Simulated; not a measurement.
Results of a calculation; reference values are marked as such.
All-electron atom: Fl I in [Rn] 5f14 6d10 7s2 7p2 (a chosen configuration; the ground configuration is not known). Level of theory: scalar-relativistic Kohn-Sham, TASK exchange with Perdew-Wang LDA correlation, spin-polarised, spherical densities, finite nucleus; open shells are filled with parallel spins first (spin-orbit coupling, left out, can overturn this in heavy ions); meta-GGA in the generalised Kohn-Sham scheme; Fermi nuclear charge, rms radius 6.1 fm (estimated from 0.836 A^(1/3) + 0.57 fm) (a radial shooting solver on a logarithmic mesh with Libxc functionals).

Local quantities along the radius. ELF = 1/(1 + alpha^2) is the electron localisation function; alpha = (tau - tau_W)/tau_unif compares the Pauli kinetic energy density with that of the uniform gas (summed over spins); r v_xc is r times the local exchange-correlation potential of spin up (hartree bohr, multiplicative part alone). tau is taken from the large components.

r (bohr)     ELF    alpha   r v_xc
0.0008416  1.000  0.01510  -0.3365
0.0009876  1.000  0.01741  -0.3388
0.001159   1.000  0.02030  -0.3442
0.00136    0.999  0.02399  -0.3515
0.001596   0.999  0.02878  -0.3597
0.001873   0.999  0.03512  -0.3678
0.002198   0.998  0.04370  -0.3748
0.0026     0.997  0.05631  -0.3803
0.003051   0.995  0.07355  -0.3853
0.003581   0.990  0.09879  -0.3957
0.004202   0.982   0.1368  -0.4250
0.004931   0.963   0.1954  -0.4932
0.005787   0.924   0.2875  -0.6058
0.006791   0.843   0.4321  -0.7071
0.008033   0.694   0.6633  -0.6980
0.009427   0.520   0.9606  -0.6096
0.01106    0.385    1.264  -0.5811
0.01298    0.333    1.415  -0.6419
0.01523    0.369    1.307  -0.7334
0.01788    0.482    1.036  -0.8218
0.02098    0.623   0.7779  -0.8984
0.02482    0.727   0.6128  -0.9730
0.02912    0.757   0.5667   -1.054
0.03418    0.711   0.6372   -1.133
0.04011    0.577   0.8568   -1.143
0.04707    0.410    1.199   -1.086
0.05523    0.348    1.369   -1.141
0.06481    0.440    1.128   -1.286
0.07667    0.612   0.7962   -1.436
0.08998    0.693   0.6652   -1.538
0.1056     0.637   0.7542   -1.602
0.1239     0.453    1.099   -1.512
0.1454     0.340    1.393   -1.498
0.1706     0.455    1.095   -1.686
0.2002     0.645   0.7420   -1.855
0.2369     0.697   0.6586   -1.935
0.278      0.568   0.8729   -1.876
0.3262     0.334    1.413   -1.569
0.3828     0.333    1.415   -1.656
0.4492     0.558   0.8894   -1.856
0.5272     0.651   0.7324   -1.953
0.6186     0.586   0.8404   -1.942
0.7318     0.469    1.065   -1.811
0.8588     0.436    1.138   -1.740
1.008      0.498    1.004   -1.722
1.183      0.559   0.8879   -1.688
1.388      0.562   0.8830   -1.627
1.629      0.528   0.9464   -1.535
1.911      0.487    1.027   -1.440
2.261      0.452    1.100   -1.355
2.653      0.436    1.136   -1.285
3.114      0.449    1.109   -1.226
3.654      0.475    1.052   -1.177
4.288      0.465    1.072   -1.092
5.032      0.375    1.290  -0.7130
5.905      0.216    1.903   0.1401
6.985      0.077    3.462   0.4410
8.197      0.020    7.047  0.05025
9.619      0.003    16.88  -0.1302
11.29      0.000    49.45  -0.1024

On this mesh the ELF has minima near r = 0.013, 0.055, 0.15, 0.38, 0.86 bohr, which separate the shells, and maxima near 0.029 (0.76), 0.090 (0.69), 0.24 (0.70), 0.53 (0.65), 1.4 (0.56), 3.7 (0.47).

The calculation behind this took 0.5 s of wall time on one thread (processor not recorded).
